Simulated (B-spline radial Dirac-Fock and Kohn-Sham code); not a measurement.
## Characteristic X-ray lines: Cf²⁸⁺

System: the Cf²⁸⁺ ion, [Xe] 4f14 5d2.

Input of the calculation (task.json; shells as n, l, electrons):

```json
{"items": [{
  "Z": 98,
  "q": 28,
  "cfg": [[1, 0, 2], [2, 0, 2], [2, 1, 6], [3, 0, 2], [3, 1, 6], [3, 2, 10], [4, 0, 2], [4, 1, 6], [4, 2, 10], [4, 3, 14], [5, 0, 2], [5, 1, 6], [5, 2, 2]],
  "A": 251,
  "rrms": 5.8435,
  "do": ["binding"]
}]}
```

Command: `python xray_run.py task.json out`

Method: Dirac-Fock energy differences between relaxed states, corrected for Breit and QED terms. Computed with a radial finite-basis atomic code. A line energy is the difference of two single-hole energies; the list is a selection of electric-dipole transitions between resolved j subshells. Correlation energy is missing from these numbers.

| line | energy (eV) | wavelength (Å) |
| --- | --- | --- |
| Kβ2' (K-N3) | 133680.6 | 0.092747 |
| Kβ2'' (K-N2) | 133342.4 | 0.092982 |
| Kβ1 (K-M3) | 129823.8 | 0.095502 |
| Kβ3 (K-M2) | 128592.6 | 0.096416 |
| Kα1 (K-L3) | 115030.7 | 0.10778 |
| Kα2 (K-L2) | 109827.8 | 0.11289 |
| Lγ4 (L1-O3) | 25883.3 | 0.47901 |
| Lγ3 (L1-N3) | 24763.8 | 0.50067 |
| Lγ2 (L1-N2) | 24425.7 | 0.50760 |
| Lγ1 (L2-N4) | 24154.1 | 0.51330 |
| Lγ5 (L2-N1) | 23323.7 | 0.53158 |
| Lβ3 (L1-M3) | 20907.0 | 0.59303 |
| Lβ1 (L2-M4) | 20633.5 | 0.60089 |
| Lβ4 (L1-M2) | 19675.9 | 0.63013 |
| Lβ7 (L3-O1) | 19581.4 | 0.63317 |
| Lβ2 (L3-N5) | 19012.4 | 0.65212 |
| Lβ15 (L3-N4) | 18951.2 | 0.65423 |
| Lη (L2-M1) | 18351.9 | 0.67559 |
| Lβ6 (L3-N1) | 18120.8 | 0.68421 |
| Lα1 (L3-M5) | 15668.1 | 0.79132 |
